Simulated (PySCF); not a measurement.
Species: ZnMe2(SMe2)2, C6H18S2Zn (singlet state).
Geometry (PBE0-D3(BJ)/def2-SVP, Å), atoms numbered from 1 in this order:
```
atom  x, y, z in Å
Zn1    0.8311   -0.0904    0.5621
C2     0.1687   -0.2790    2.4269
H3    -0.8710   -0.6466    2.4785
H4     0.1997    0.6738    2.9867
H5     0.7853   -0.9870    3.0076
C6     2.3011    0.0229   -0.7721
H7     2.0158    0.5860   -1.6780
H8     2.6505   -0.9697   -1.1110
H9     3.1902    0.5248   -0.3525
S10   -0.8149    1.8167   -0.3771
C11    0.0985    3.1484    0.4234
C12   -2.2290    1.6634    0.7280
H13    0.3302    2.8837    1.4659
H14   -0.4616    4.0940    0.3866
H15    1.0393    3.2638   -0.1325
H16   -1.8947    1.4590    1.7545
H17   -2.8558    2.5663    0.6945
H18   -2.8128    0.8033    0.3719
S19   -0.9144   -1.6729   -0.7396
C20    0.0176   -3.1730   -0.3816
C21   -0.4478   -1.3879   -2.4564
H22    1.0908   -3.0122   -0.5637
H23   -0.3461   -4.0201   -0.9811
H24   -0.1337   -3.3927    0.6842
H25    0.6434   -1.2977   -2.5477
H26   -0.8286   -2.1894   -3.1059
H27   -0.9042   -0.4331   -2.7513
```

Level of theory: PBE0-D3(BJ)/def2-SVP geometry optimisation, gas phase (PySCF 2.14.0).

Masses are those of the commonest isotopes; rigid-rotor values at the optimised geometry. The values belong to one conformer.

(1) Give the principal moments of inertia and the rotational constants in cm⁻¹.

(2) Classify the top.

(3) What does the inertial defect say?

(4) Give the other two planar moments, Paa and Pbb, and the rms extents of the mass along the axes.

(5) Where do the levels up to J = 2 lie, in cm⁻¹?

(6) Which lines would a microwave search look for?

## Answers

(1) Ia = 488.43, Ib = 823.91, Ic = 914.82 u·Å²; 505379 MHz·u·Å²/I gives 1035, 613.4 and 552.4 MHz, that is A = 0.03451, B = 0.02046, C = 0.01843 cm⁻¹.

(2) An asymmetric top; Ray's κ = -0.747.

(3) Not planar: Δ = Ic − Ia − Ib = -397.53 u·Å². For a rigid frame Δ = −2 Σ m c², so Σ m c² = 198.76 u·Å² lies off the ab plane: 54.15 from hydrogen and 144.61 from heavier atoms. The atom farthest from that plane is 2.60 Å away.

(4) Paa = Σ m a² = (Ib + Ic − Ia)/2 = 625.15 and Pbb = Σ m b² = (Ia + Ic − Ib)/2 = 289.67 u·Å². With the mass M = 218.01 u, the rms extents √(P/M) along a, b and c are 1.69, 1.15, 0.95 Å.

(5) Above 0(0,0):
J = 1: 1(0,1) 0.0389, 1(1,1) 0.0529, 1(1,0) 0.0550
J = 2: 2(0,2) 0.1165, 2(1,2) 0.1287, 2(1,1) 0.1348, 2(2,1) 0.1769, 2(2,0) 0.1771
The levels of one J sum to (2J + 1)J(J + 1)(A + B + C)/3.

(6) The dipole components are |μa| = 0.04 D, |μb| = 2.46 D, |μc| = 0.02 D. The squared components, which scale the intensities, stand as 0.00 : 1.00 : 0.00 (a : b : c). Some of the stronger lines:

```json
{"type": "b", "branch": "Q", "J(Ka,Kc)": "2(1,1) ← 2(0,2)", "MHz": "549", "lower level (cm⁻¹)": "0.116"}
{"type": "b", "branch": "Q", "J(Ka,Kc)": "4(2,2) ← 4(1,3)", "MHz": "1152", "lower level (cm⁻¹)": "0.414"}
{"type": "b", "branch": "Q", "J(Ka,Kc)": "2(2,0) ← 2(1,1)", "MHz": "1270", "lower level (cm⁻¹)": "0.135"}
{"type": "b", "branch": "Q", "J(Ka,Kc)": "2(2,1) ← 2(1,2)", "MHz": "1447", "lower level (cm⁻¹)": "0.129"}
{"type": "b", "branch": "Q", "J(Ka,Kc)": "3(2,2) ← 3(1,3)", "MHz": "1542", "lower level (cm⁻¹)": "0.242"}
{"type": "b", "branch": "R", "J(Ka,Kc)": "1(1,1) ← 0(0,0)", "MHz": "1587", "lower level (cm⁻¹)": "0.000"}
{"type": "b", "branch": "Q", "J(Ka,Kc)": "4(2,3) ← 4(1,4)", "MHz": "1670", "lower level (cm⁻¹)": "0.393"}
{"type": "b", "branch": "R", "J(Ka,Kc)": "2(0,2) ← 1(1,1)", "MHz": "1904", "lower level (cm⁻¹)": "0.053"}
{"type": "b", "branch": "Q", "J(Ka,Kc)": "4(3,1) ← 4(2,2)", "MHz": "2193", "lower level (cm⁻¹)": "0.452"}
{"type": "b", "branch": "Q", "J(Ka,Kc)": "3(3,0) ← 3(2,1)", "MHz": "2233", "lower level (cm⁻¹)": "0.295"}
{"type": "b", "branch": "Q", "J(Ka,Kc)": "3(3,1) ← 3(2,2)", "MHz": "2263", "lower level (cm⁻¹)": "0.294"}
{"type": "b", "branch": "Q", "J(Ka,Kc)": "4(3,2) ← 4(2,3)", "MHz": "2279", "lower level (cm⁻¹)": "0.449"}
{"type": "b", "branch": "R", "J(Ka,Kc)": "4(2,2) ← 3(3,1)", "MHz": "2484", "lower level (cm⁻¹)": "0.369"}
{"type": "b", "branch": "Q", "J(Ka,Kc)": "4(4,0) ← 4(3,1)", "MHz": "3150", "lower level (cm⁻¹)": "0.525"}
{"type": "b", "branch": "Q", "J(Ka,Kc)": "4(4,1) ← 4(3,2)", "MHz": "3152", "lower level (cm⁻¹)": "0.525"}
{"type": "b", "branch": "R", "J(Ka,Kc)": "4(1,3) ← 3(2,2)", "MHz": "3595", "lower level (cm⁻¹)": "0.294"}
{"type": "b", "branch": "R", "J(Ka,Kc)": "2(2,0) ← 1(1,1)", "MHz": "3724", "lower level (cm⁻¹)": "0.053"}
{"type": "b", "branch": "R", "J(Ka,Kc)": "3(2,2) ← 2(1,1)", "MHz": "4761", "lower level (cm⁻¹)": "0.135"}
{"type": "b", "branch": "R", "J(Ka,Kc)": "3(2,1) ← 2(1,2)", "MHz": "4975", "lower level (cm⁻¹)": "0.129"}
{"type": "b", "branch": "R", "J(Ka,Kc)": "3(3,1) ← 2(2,0)", "MHz": "5754", "lower level (cm⁻¹)": "0.177"}
{"type": "b", "branch": "R", "J(Ka,Kc)": "3(3,0) ← 2(2,1)", "MHz": "5760", "lower level (cm⁻¹)": "0.177"}
{"type": "b", "branch": "R", "J(Ka,Kc)": "4(2,2) ← 3(1,3)", "MHz": "6289", "lower level (cm⁻¹)": "0.242"}
{"type": "b", "branch": "R", "J(Ka,Kc)": "4(3,2) ← 3(2,1)", "MHz": "6907", "lower level (cm⁻¹)": "0.295"}
{"type": "b", "branch": "R", "J(Ka,Kc)": "4(3,1) ← 3(2,2)", "MHz": "6940", "lower level (cm⁻¹)": "0.294"}
{"type": "b", "branch": "R", "J(Ka,Kc)": "4(4,1) ← 3(3,0)", "MHz": "7827", "lower level (cm⁻¹)": "0.369"}
```

PBE0-D3(BJ)/def2-SVP frequencies: not computed here. Zero-point vibration and centrifugal distortion are left out. A rigid rotor knows nothing of internal rotation, which can split or shift real lines.

The PBE0-D3(BJ)/def2-SVP geometry optimisation behind this (27 atoms in its input) took 6.2 min of wall time on 2 threads of Intel Xeon Platinum 8375C, with a peak memory of 1.7 GiB. The host was shared with other jobs, which can slow a run.
